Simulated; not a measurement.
Values are calculated unless marked as measured or tabulated.
All-electron atom: Np43+ in [Kr] 4d10 4f4.

Level of theory: scalar-relativistic Kohn-Sham, LB94 model potential, spin-polarised, spherical densities, finite nucleus; open shells are filled with parallel spins first (spin-orbit coupling, left out, can overturn this in heavy ions); Fermi nuclear charge, rms radius 5.7436 fm (a radial shooting solver on a logarithmic mesh with Libxc functionals).

Energy parts (hartree):
| part | energy |
|---|---|
| kinetic | 32829.2305 |
| electron-nucleus | -66663.0037 |
| Hartree | 6620.7474 |
(The LB94 potential has no energy functional, so no total or exchange-correlation energy is given.)

Orbitals (lengths in bohr, moments of r in powers of bohr; r(max) is where P^2 peaks; r(90%) holds 90 % of the orbital's charge):
orbital  occ.  eigenvalue (hartree)    r(max)  r(90%)       <r^4>
1s down     1             -4455.295  0.007964  0.0249   1.839e-07
1s up       1             -4455.295  0.007964  0.0249   1.839e-07
2s down     1             -892.3580   0.04746  0.0880  0.00002502
2s up       1             -892.3496   0.04746  0.0880  0.00002502
2p down     3             -750.9141   0.04066  0.0861  0.00002298
2p up       3             -750.9068   0.04066  0.0861  0.00002298
3s up       1             -276.2003    0.1342   0.212   0.0008627
3s down     1             -276.1747    0.1342   0.212   0.0008607
3p up       3             -236.9063    0.1371   0.222    0.001024
3p down     3             -236.8646    0.1371   0.222    0.001021
3d up       5             -203.5461    0.1121   0.209   0.0007828
3d down     5             -203.5228    0.1121   0.208   0.0007798
4s up       1             -115.0870    0.2921   0.429     0.01469
4s down     1             -114.7585    0.2921   0.429     0.01474
4p up       3             -101.4622    0.3097   0.458     0.01904
4p down     3             -101.1554    0.3098   0.459     0.01912
4d up       5             -88.46607    0.3076   0.471     0.02087
4d down     5             -88.16442    0.3077   0.472     0.02098
4f up       4             -75.92120    0.2554   0.450     0.01681
4f down     0             -75.62978    0.2550   0.451     0.01689

The highest occupied level is 4f up at -2065.9 eV. The density falls to 0.001 e/bohr^3 at r = 0.94 bohr.

The calculation behind this took 0.41 s of wall time on one thread (processor not recorded).
